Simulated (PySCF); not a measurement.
Screening by computed properties: pick the candidate that meets the target.

Each SMILES stands for a single optimised conformer of the isolated species, non-relativistic unless stated. Electronic properties by PySCF.

The conformers computed, where there is a choice (atom-mapped SMILES and torsion angles):
- `[OH:1][CH2:2][C@H:3]([F:4])[c:5]1[cH:6][cH:7][cH:8][cH:9][cH:10]1`: O1–C2–C3–F4 -65°, C2–C3–C5–C6 98°, H–O1–C2–C3 57°
- `[CH:1]#[C:2][SiH2:3][Si@H:4]([SiH3:5])[SiH2:6][CH3:7]`: C2–Si3–Si4–Si5 -174°, Si3–Si4–Si6–C7 -58°
- `[CH3:1]/[CH:2]=[CH:3]/[SiH:4]1[SiH2:5][SiH2:6][SiH2:7]1`: C2–C3–Si4–Si5 -130°
- `[CH2:1]=[CH:2][C:3]1([CH:4]=[CH2:5])[CH2:6][C@H:7]1[C:8](=[O:9])[F:10]`: C1–C2–C3–C4 10°, C2–C3–C4–C5 -109°, C6–C7–C8–O9 21°
- `[CH3:1][C:2](=[O:3])[CH2:4][CH2:5][C:6]#[N:7]`: C1–C2–C4–C5 180°, C2–C4–C5–C6 180°

The conformers of `CC[C@@H]1CC[SiH2][C@H](F)C1`, `COC[PH+]1CCOCC1` and `CC(C)C1=NN([SiH3])CC1` aren't listed.

(1) Wanted: HOMO–LUMO gap between 6.5 eV and 8 eV (PBE0/pcSseg-1) and HOMO energy above -7.5 eV (PBE0/pcSseg-1), at GFN2-xTB geometries. Which candidate meets both?
A. `FC(F)Cl`
B. `OC[C@H](F)C1=CC=CC=C1`
C. `CC(C)C1=NN([SiH3])CC1`
D. `CC[C@@H]1CC[SiH2][C@H](F)C1`
E. `COC[PH+]1CCOCC1`
F. `C#C[SiH2][Si@H]([SiH3])[SiH2]C`
G. `C/C=C/[SiH]1[SiH2][SiH2][SiH2]1`

(2) Wanted: smallest rotational constant below 0.6 GHz (GFN2-xTB) and dipole moment below 3 D (PBE0/pcSseg-1), at GFN2-xTB geometries. Which candidate meets both?
A. `OC[C@H](F)c1ccccc1`
B. `C#C[SiH2][Si@H]([SiH3])[SiH2]C`
C. `C=CC1(C=C)C[C@H]1C(=O)F`
D. `CC(=O)CCC#N`

## Answers

(1) B. Computed values:
```
                        species  HOMO–LUMO gap  HOMO energy
C/C=C/[SiH]1[SiH2][SiH2][SiH2]1        5.54 eV     -6.99 eV
          CC(C)C1=NN([SiH3])CC1        6.22 eV     -5.66 eV
          OC[C@H](F)C1=CC=CC=C1        6.84 eV     -7.32 eV
 C#C[SiH2][Si@H]([SiH3])[SiH2]C        7.26 eV     -7.86 eV
                COC[PH+]1CCOCC1        8.32 eV    -11.93 eV
    CC[C@@H]1CC[SiH2][C@H](F)C1        8.61 eV     -7.73 eV
                        FC(F)Cl       10.03 eV     -9.66 eV
```

(2) B. Computed values:
```csv
species,smallest rotational constant,dipole moment
C#C[SiH2][Si@H]([SiH3])[SiH2]C,0.516 GHz,0.97 D
OC[C@H](F)c1ccccc1,0.683 GHz,1.49 D
C=CC1(C=C)C[C@H]1C(=O)F,0.852 GHz,3.53 D
CC(=O)CCC#N,1.078 GHz,3.82 D
```

Run times: 9 timed runs behind this (PBE0/pcSseg-1 NMR shielding; inputs of 5 to 24 atoms) needed 3.3 s to 1.7 min of wall time each (median 50 s), on one thread of various Arm Neoverse and Intel Xeon processors (where recorded). Some hosts were shared with other jobs, which can slow a run.
